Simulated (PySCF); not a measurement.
Isomers of C4H3F3N2S2, one GFN2-xTB conformer each. Single-point energies are computed at PBE0/pcSseg-1 (PySCF, gas phase, no added dispersion term), electronic only.

Question: Rank them by PBE0/pcSseg-1 energy, lowest first (kcal/mol).
A. `[CH3:1][c:2]1[n:3][s:4][n:5][c:6]1[S:7][C:8]([F:9])([F:10])[F:11]` with N5–C6–S7–C8 -2°
B. `[CH3:1][S:2][c:3]1[s:4][n:5][n:6][c:7]1[C:8]([F:9])([F:10])[F:11]` with C1–S2–C3–S4 -1°
C. `[CH3:1][S:2][c:3]1[n:4][n:5][c:6]([C:7]([F:8])([F:9])[F:10])[s:11]1` with C1–S2–C3–N4 0°

Answer: A (0.0), C (6.4), B (14.3).

As drawn, the highest has an N–N linkage, which the lowest lacks. GFN2-xTB itself gives, in the same order: 0.0, 10.9, 15.7. Both levels put the same isomer lowest; measured from each level's own lowest isomer, the values differ by up to 4.5 kcal/mol (CSc1nnc(C(F)(F)F)s1: 10.9 against 6.4).

Question: Which frontier levels, dipoles and rotational constants go with these structures?

Answer: 
| SMILES | HOMO (eV, PBE0/pcSseg-1) | LUMO (eV) | dipole (D) | A, B, C (MHz) |
| --- | --- | --- | --- | --- |
| Cc1nsnc1SC(F)(F)F | -7.38 | -1.68 | 2.11 | 1604, 584.7, 464.4 |
| CSc1nnc(C(F)(F)F)s1 | -7.33 | -1.98 | 3.75 | 2394, 430.0, 390.1 |
| CSc1snnc1C(F)(F)F | -7.37 | -2.03 | 5.72 | 1227, 731.2, 499.4 |

Timing: 3 timed runs behind this (PBE0/pcSseg-1 NMR shielding; inputs of 14 atoms) took 39 s to 1.9 min of wall time each, on one thread of Arm Neoverse V1 (where recorded). Some hosts were shared, so the times are rough.
